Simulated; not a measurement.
Geometry optimisation, DFT PBEsol, scalar-relativistic, plane waves, PAW.

Input:

```yaml
crystal:
  lattice:
    - [11.518769, 0.0, 0.0]
    - [3.83959, 6.650365, 0.0]
    - [0.0, 0.0, 20.128765]
  atoms:
    - { symbol: H, position: [0.11111112, 0.16666666, 0.04968015] }
    - { symbol: H, position: [0.44444446, 0.16666666, 0.04968015] }
    - { symbol: H, position: [0.77777781, 0.16666666, 0.04968015] }
    - { symbol: H, position: [0.11111112, 0.66666663, 0.04968015] }
    - { symbol: H, position: [0.44444446, 0.66666663, 0.04968015] }
    - { symbol: H, position: [0.77777781, 0.66666663, 0.04968015] }
    - { symbol: Si, position: [0.11111112, 0.16666666, 0.12420037] }
    - { symbol: Si, position: [0.44444446, 0.16666666, 0.12420037] }
    - { symbol: Si, position: [0.77777781, 0.16666666, 0.12420037] }
    - { symbol: Si, position: [0.11111112, 0.66666663, 0.12420037] }
    - { symbol: Si, position: [0.44444446, 0.66666663, 0.12420037] }
    - { symbol: Si, position: [0.77777781, 0.66666663, 0.12420037] }
    - { symbol: Si, position: [-0.11111111, 0.33333332, 0.16313733] }
    - { symbol: Si, position: [0.22222223, 0.33333332, 0.16313733] }
    - { symbol: Si, position: [0.55555558, 0.33333332, 0.16313733] }
    - { symbol: Si, position: [-0.11111111, 0.83333329, 0.16313733] }
    - { symbol: Si, position: [0.22222223, 0.83333329, 0.16313733] }
    - { symbol: Si, position: [0.55555558, 0.83333329, 0.16313733] }
    - { symbol: Si, position: [-0.11111111, 0.33333332, 0.27994822] }
    - { symbol: Si, position: [0.22222223, 0.33333332, 0.27994822] }
    - { symbol: Si, position: [0.55555558, 0.33333332, 0.27994822] }
    - { symbol: Si, position: [-0.11111111, 0.83333329, 0.27994822] }
    - { symbol: Si, position: [0.22222223, 0.83333329, 0.27994822] }
    - { symbol: Si, position: [0.55555558, 0.83333329, 0.27994822] }
    - { symbol: Si, position: [0.0, 0.0, 0.31888519] }
    - { symbol: Si, position: [0.33333335, 0.0, 0.31888519] }
    - { symbol: Si, position: [0.66666669, 0.0, 0.31888519] }
    - { symbol: Si, position: [0.0, 0.49999997, 0.31888519] }
    - { symbol: Si, position: [0.33333335, 0.49999997, 0.31888519] }
    - { symbol: Si, position: [0.66666669, 0.49999997, 0.31888519] }
    - { symbol: F, position: [0.33333335, 0.0, 0.40383824] }
    - { symbol: F, position: [0.66666669, 0.0, 0.40383824] }
    - { symbol: F, position: [0.0, 0.49999997, 0.40383824] }
    - { symbol: F, position: [0.33333335, 0.49999997, 0.40383824] }
    - { symbol: F, position: [0.66666669, 0.49999997, 0.40383824] }
    - { symbol: Si, position: [0.0, -0.16666666, 0.41228386], spin: 1.0 }
magnetization:
  spin_polarized: true
basis:
  ecutwfc: 420.0
kpoints:
  mp_grid: { grid: [1, 2, 1] }
hamiltonian:
  xc: pbesol
  pseudopotentials: { kind: paw, paw: { folder: soft_1 } }
scf:
  occupations: { method: gaussian, width: 0.05 }
  lower_state_search: "off"
relax:
  f_tol: 0.03
  max_steps: 60
  adjacent_minimum: "off"
  constraints: [{ sites: [0, 1, 2, 3, 4, 5, 6, 7, 8, 9, 10, 11] }]
```

Run as:

```bash
$ dft run input.yaml --threads 4 --pin off --max-ram 10240MiB --backend cpu --events-out ev --progress --plain --runs-dir out
```

**Question.** Where does it end, and by what steps?

**Answer.** It converged. Limits of this set-up: coarse k mesh, thin slab, slab without dipole correction, PAW files made for another functional, a typed lattice constant that wasn't relaxed here. After 9 steps the energy has fallen by 0.880 eV; Si36 moved furthest, 0.56 Å. Joined: Si22–Si36 (2.96 → 2.47 Å).

```tsv
step	energy less start (eV)	largest force component (eV/Å)	accepted
0	0.0000	2.164	yes
1	-0.4336	1.428	yes
2	-0.7055	1.031	yes
3	-0.8320	0.637	yes
4	-0.8605	0.310	yes
5	-0.8742	0.119	yes
6	-0.8753	0.110	yes
7	-0.8783	0.042	yes
8	-0.8794	0.038	yes
9	-0.8802	0.014	yes
```

```xyz
36
Lattice="11.5188 0.0000 0.0000 3.8396 6.6504 0.0000 0.0000 0.0000 20.1288" Properties=species:S:1:pos:R:3
H 1.920 1.108 1.000
H 5.759 1.108 1.000
H 9.599 1.108 1.000
H 3.840 4.434 1.000
H 7.679 4.434 1.000
H 11.519 4.434 1.000
Si 1.920 1.108 2.500
Si 5.759 1.108 2.500
Si 9.599 1.108 2.500
Si 3.840 4.434 2.500
Si 7.679 4.434 2.500
Si 11.519 4.434 2.500
Si -0.009 2.222 3.212
Si 3.838 2.219 3.251
Si 7.676 2.220 3.253
Si 1.928 5.540 3.312
Si 5.763 5.540 3.228
Si 9.594 5.541 3.237
Si -0.080 2.230 5.532
Si 3.805 2.248 5.596
Si 7.617 2.224 5.599
Si 1.825 5.521 5.710
Si 5.735 5.571 5.558
Si 9.534 5.535 5.570
Si 0.053 0.074 6.397
Si 3.795 0.022 6.316
Si 7.568 0.012 6.353
Si 1.839 3.252 6.357
Si 5.712 3.371 6.349
Si 9.537 3.322 6.338
F 3.777 -0.016 7.934
F 7.420 0.033 7.969
F 1.692 2.911 7.944
F 5.737 3.368 7.968
F 9.594 3.303 7.954
Si -1.102 -1.001 8.000
```

Whether the end is a true minimum wasn't checked by a vibrational analysis.

The run took 2.1 min on 4 threads of Arm Neoverse V2, on a shared host, peak memory 3.1 GiB.
